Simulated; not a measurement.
Molecule: H3B2O (charge -1, singlet). 
Coordinates optimised at B3LYP-D3(BJ)/def2-TZVP:
```
O
B 1 1.3313
B 1 1.3605 2 174.15
H 2 1.2094 1 119.89 3 88.86
H 2 1.2094 4 120.18 1 177.71
H 3 1.2402 1 107.09 2 180.00
```
Charge -1, spin multiplicity 1.

Q: Give the harmonic wavenumbers at B3LYP-D3(BJ)/def2-TZVP (finite differences of forces, unscaled).

A: 159, 316, 600, 847, 929, 986, 992, 1257, 1405, 2192, 2454, 2494 cm⁻¹. Zero-point energy 20.9 kcal/mol.

Q: From these and the geometry, give the ideal-gas thermochemistry at 298.15 K and 1 atm (rigid rotor, harmonic oscillator).

A: Point group Cs, rotational symmetry number 1. Rotational constants 147.2, 9.902, 9.712 GHz. S(trans) 37.03, S(rot) 20.66, S(vib) 4.89, S(elec, spin only) 0.00, S 62.6 cal/(mol K). H(298) - H(0) 3.25 kcal/mol; G - E(el) 5.5 kcal/mol.
